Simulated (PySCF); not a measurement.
Telling isomers of C2H9FOSi2 apart by NMR

In vacuum, no relativistic terms, one conformer, equivalent nuclei averaged. Geometry: GFN2-xTB; PBE0/pcSseg-1 with gauge-including orbitals; PySCF.

Scale: $^{1}$H (31.72 ppm) and $^{13}$C (186.93 ppm) against TMS (reference shieldings calculated alike). Splittings of carbon signals by F and P are missing where no couplings were computed. Where no couplings were computed, multiplicities follow the n + 1 count of equivalent neighbours, and m marks all less simple cases (inequivalent or close neighbours, rings, F or P nearby). Shifts are as computed. Against solution values, carbons near 30 ppm lie about +3 ppm off and those near 130 ppm about +5 ppm. Of 1211 compounds with measured shifts, 218 miss one by over three times the rms of a fit or turn the order of signals round; such compounds aren't used in these exercises.

(1) Tabulate the signals of `C[SiH2]O[SiH2]CF`, `C[SiH2]O[Si@@H](C)F`, `CO[C@@H](F)[SiH2][SiH3]` and their relative energies.

(2) What is the quickest way to tell C[SiH2]O[SiH2]CF from C[SiH2]O[Si@@H](C)F?

(3) What is the quickest way to tell C[SiH2]O[SiH2]CF from CO[C@@H](F)[SiH2][SiH3]?

(4) What is the quickest way to tell C[SiH2]O[Si@@H](C)F from CO[C@@H](F)[SiH2][SiH3]?

Results:

(1) 
```json
{"SMILES": "C[SiH2]O[SiH2]CF", "carbon types": "1×CH2 1×CH3", "δC": "78.1, -0.6", "δH": "5.19 (q, 2H), 5.15 (m, 2H), 4.97 (m, 2H), 0.35 (t, 3H)", "E rel. (kcal/mol)": "62.0"}
{"SMILES": "C[SiH2]O[Si@@H](C)F", "carbon types": "2×CH3", "δC": "1.0, 0.6", "δH": "5.32 (m, 1H), 5.26 (m, 1H), 5.02 (m, 1H), 0.44 (m, 3H), 0.24 (m, 3H)", "E rel. (kcal/mol)": "0.0"}
{"SMILES": "CO[C@@H](F)[SiH2][SiH3]", "carbon types": "1×CH 1×CH3", "δC": "118.3, 59.4", "δH": "5.82 (m, 1H), 3.93 (m, 1H), 3.88 (m, 1H), 3.76 (s, 3H), 3.52 (m, 3H)", "E rel. (kcal/mol)": "125.1"}
```

Energies are electronic energies at PBE0/pcSseg-1 on these geometries, without zero-point or thermal terms, each for the one conformer computed, which needn't be the lowest.

(2) Both give the same number of carbon signals, but DEPT or the intensities differ. The first has an sp3 CH2 bonded to F and Si at 78.1 ppm, the second a methyl carbon bonded to Si (CH3) at 1.0 ppm.

(3) Both give the same number of carbon signals, but DEPT or the intensities differ. The first has an sp3 CH2 bonded to F and Si at 78.1 ppm, the second an sp3 CH bonded to F and O and Si at 118.3 ppm. In the proton spectra the most deshielded non-exchanging signals are 5.19 (q, 2H) and 5.82 (m, 1H).

(4) Both give the same number of carbon signals, but DEPT or the intensities differ. The first has a methyl carbon bonded to Si (CH3) at 0.6 ppm, the second an sp3 CH bonded to F and O and Si at 118.3 ppm. Their most deshielded carbons lie at 1.0 and 118.3 ppm. In the proton spectra the most deshielded non-exchanging signals are 5.32 (m, 1H) and 5.82 (m, 1H).

Cost: 3 timed runs behind this (PBE0/pcSseg-1 NMR shielding; inputs of 15 atoms) took 28 to 34 s of wall time each, on one thread of Arm Neoverse N1 or Arm Neoverse V2 (where recorded). Some hosts were shared with other jobs, which can slow a run.
